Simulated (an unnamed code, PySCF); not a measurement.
Isomers of CH6GaN: 1 is [NH2][GaH][CH3], 2 is C[NH][GaH2]; one conformer of each (the lowest of an xTB search), B3LYP-D3(BJ)/def2-TZVP minima.
Isomer 1 (charge 0, multiplicity 1):
```xyz
9

C     -1.47434    -0.28693     0.13629
Ga     0.22605     0.71592     0.16182
N      1.77458    -0.22705    -0.08222
H     -1.30599    -1.35076    -0.03151
H     -2.12728     0.09056    -0.65287
H     -2.00305    -0.16374     1.08334
H      0.40400     2.25839     0.37171
H      2.69258     0.18630    -0.08666
H      1.81346    -1.22267    -0.22848
```
Isomer 2 (charge 0, multiplicity 1, Z-matrix in Å and degrees):
```
N
H 1 1.0090
C 1 1.4520 2 113.02
H 3 1.0911 1 109.69 2 -179.99
H 3 1.0959 4 107.42 1 -122.20
H 3 1.0960 4 107.42 5 -115.60
Ga 1 1.8250 2 119.03 3 180.00
H 7 1.5614 1 116.43 2 0.00
H 7 1.5625 8 127.65 1 -180.00
```

No zero-point or thermal terms.

Cores are frozen in the correlated methods. CBS: X⁻³ extrapolation of the correlation energy, Hartree–Fock from the larger set.

The values were computed with the unnamed code; PySCF for the dispersion terms. Each number belongs to the level named beside it.

Task: Predict the electronic energy of isomer 2 less that of isomer 1 from MP2/CBS(cc-pVTZ, cc-pVQZ) + ΔCCSD(T)/cc-pVTZ.

Result: 0.77 eV

Task: What is the computed electronic energy of isomer 2 less that of isomer 1 (revPBE-D3(BJ)/def2-TZVPP)?

Result: 0.70 eV

Task: What electronic energy of isomer 2 less that of isomer 1 does PBE0-D4/def2-TZVPP give?

Result: 0.73 eV
